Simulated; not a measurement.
Calculated with an electronic-structure code (gas phase, PBE0-D4/def2-TZVP geometries, no zero-point term in ΔE). CCSD(T)/CBS adds triple-zeta CCSD(T) − MP2 to the extrapolated MP2 energy (def2 sets, frozen cores). DFT in def2-TZVPP. For As outer-core shells are correlated without core-valence functions, which leaves a few kJ/mol of doubt a bond. Scalar relativity is left out up to krypton. Each species was taken in one conformer, which may not be the lowest.

Reaction (isomerisation): `BC1O[AsH][SiH2]1` → `O[SiH]1CB[AsH]1`

```
             level  ΔE (kJ/mol)
         r2SCAN-D4       -258.9
           ωB97X-V       -249.4
           ωB97M-V       -253.5
            B2PLYP       -253.1
     HF/def2-TZVPP       -262.1
SCS-MP2/def2-TZVPP       -260.7
     HF/def2-QZVPP       -261.4
    CCSD/CBS(def2)       -268.7
```

(1) What does CCSD(T)/CBS give? (An estimate is asked.)

Largest T1 diagnostic among the species: 0.014.

Results:

(1) The program gave: -265.2 kJ/mol. The listed levels differ from it by 6.3, 15.8, 11.7, 12.1, 3.1, 4.5, 3.8, -3.5 kJ/mol.

From PBE to PBE0 (25 % exact exchange), in def2-TZVPP and without D4, ΔE moves by −16.4 kJ/mol.

CCSD(T)/CBS has its own doubt, a few kJ/mol and more with outer-core shells, so smaller differences from it don't rank the levels.

Wall-clock times of runs on species here (11 atoms): PBE0-D4/def2-TZVPP single point (2 runs), 2.5 to 3.7 s each; wB97X-V/def2-TZVPP single point (2 runs), 6 to 9.5 s each; MP2/def2-QZVPP single point (2 runs), 28 s each; CCSD(T)/def2-TZVPP single point (2 runs), 2.1 to 4.1 min each. They ran on 4 threads of Arm Neoverse V2 or Intel Xeon Platinum 8581C. The hosts were shared, and the program was a development build.
